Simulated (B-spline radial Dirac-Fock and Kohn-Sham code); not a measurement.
**Diagram lines of Sg¹²⁺**

System: Sg¹²⁺, [Rn] 5f8 (tabulated as the ground configuration, which this calculation does not bear out).

The run's input, task.json:

```json
{"items": [{
  "Z": 106,
  "q": 12,
  "cfg": [[1, 0, 2], [2, 0, 2], [2, 1, 6], [3, 0, 2], [3, 1, 6], [3, 2, 10], [4, 0, 2], [4, 1, 6], [4, 2, 10], [4, 3, 14], [5, 0, 2], [5, 1, 6], [5, 2, 10], [5, 3, 8], [6, 0, 2], [6, 1, 6]],
  "A": 269,
  "rrms": 5.9666,
  "do": ["binding"]
}]}
```

Run with: `python xray_run.py task.json out`

Method: ΔSCF Dirac-Fock with Breit, self-energy and vacuum polarisation, finite nucleus, configuration average. Computed with a radial B-spline solver. A line energy is the difference of two single-hole energies; the list is a selection of electric-dipole transitions between resolved j subshells. The model has no electron correlation.

```tsv
line	energy (keV)	wavelength (Å)
Kβ2' (K-N3)	163.044	0.076043
Kβ2'' (K-N2)	162.513	0.076292
Kβ1 (K-M3)	158.370	0.078288
Kβ3 (K-M2)	156.478	0.079234
Kα1 (K-L3)	140.815	0.088048
Kα2 (K-L2)	132.947	0.093259
Lγ4 (L1-O3)	32.470	0.38184
Lγ6 (L2-O4)	31.585	0.39254
Lγ3 (L1-N3)	31.131	0.39827
Lγ2 (L1-N2)	30.599	0.40519
Lγ1 (L2-N4)	30.447	0.40721
Lγ5 (L2-N1)	29.340	0.42257
```
